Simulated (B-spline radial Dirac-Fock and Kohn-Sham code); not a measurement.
## Photoemission from Mc at 2000 eV, detector at θ = 45°, φ = 0°

System: neutral moscovium, [Rn] 5f14 6d10 7s2 7p3 (predicted ground configuration). Calculated with an atomic code on a B-spline grid, using Dirac-Hartree-Slater photoionisation with a Latter tail; cross sections with all multipoles, angular parameters from the dipole term and its interference with E2. Thresholds are orbital energies of the model. For linearly polarised light dσ/dΩ = σ/(4π) [1 + β P₂(cos θ) + (δ + γ cos²θ) sin θ cos φ], with θ from the polarisation vector and φ the angle between the beam and the projection of the electron momentum on the plane normal to the polarisation. The dipole factor is 1 + βP₂ and the non-dipole term is the rest of the bracket. Open shells are filled statistically over j.

| subshell | threshold (eV) | σ (kb) | β | γ | δ | dipole factor | non-dipole term | dσ/dΩ (kb/sr) |
| --- | --- | --- | --- | --- | --- | --- | --- | --- |
| 4d3/2 | 1834.8 | 139 | -0.15 | 0.06 | 0.180 | 0.964 | +0.150 | 12.3 |
| 4d5/2 | 1693.8 | 231 | 0.19 | 0.06 | 0.234 | 1.049 | +0.186 | 22.7 |
| 4f5/2 | 1181.7 | 438 | 0.63 | -0.13 | -0.002 | 1.158 | -0.046 | 38.7 |
| 4f7/2 | 1139.6 | 554 | 0.70 | -0.14 | 0.004 | 1.176 | -0.046 | 49.8 |
| 5s | 908.3 | 8.73 | 0.16 | 0.65 | 0.026 | 1.039 | +0.248 | 0.894 |
| 5p1/2 | 795.6 | 4.69 | 0.12 | 0.98 | -0.014 | 1.031 | +0.336 | 0.509 |
| 5p3/2 | 532.3 | 36.4 | 0.72 | 0.42 | 0.025 | 1.181 | +0.165 | 3.90 |
| 5d3/2 | 364.8 | 43.0 | 0.63 | 0.21 | 0.014 | 1.157 | +0.083 | 4.25 |
| 5d5/2 | 328.0 | 65.9 | 1.20 | 0.17 | 0.003 | 1.300 | +0.061 | 7.14 |
| 5f5/2 | 127.5 | 65.3 | 1.05 | -0.01 | 0.027 | 1.262 | +0.015 | 6.63 |
| 5f7/2 | 119.1 | 82.2 | 1.08 | -0.02 | 0.032 | 1.270 | +0.017 | 8.41 |
| 6s | 183.9 | 2.58 | 0.38 | 0.76 | 0.016 | 1.094 | +0.281 | 0.282 |
| 6p1/2 | 140.8 | 1.40 | 0.44 | 1.24 | -0.065 | 1.110 | +0.392 | 0.167 |
| 6p3/2 | 80.82 | 8.24 | 0.87 | 0.40 | 0.002 | 1.218 | +0.144 | 0.893 |
| 6d3/2 | 29.34 | 6.69 | 0.76 | 0.17 | -0.002 | 1.190 | +0.060 | 0.665 |
| 6d5/2 | 23.94 | 9.54 | 1.30 | 0.12 | -0.004 | 1.325 | +0.038 | 1.04 |
| 7s | 21.17 | 0.428 | 0.42 | 0.78 | 0.014 | 1.106 | +0.286 | 0.0474 |
| 7p1/2 | 10.99 | 0.0872 | 0.50 | 1.25 | -0.069 | 1.126 | +0.393 | 0.0105 |
| 7p3/2 | 5.09 | 0.302 | 0.89 | 0.40 | -0.001 | 1.223 | +0.140 | 0.0328 |
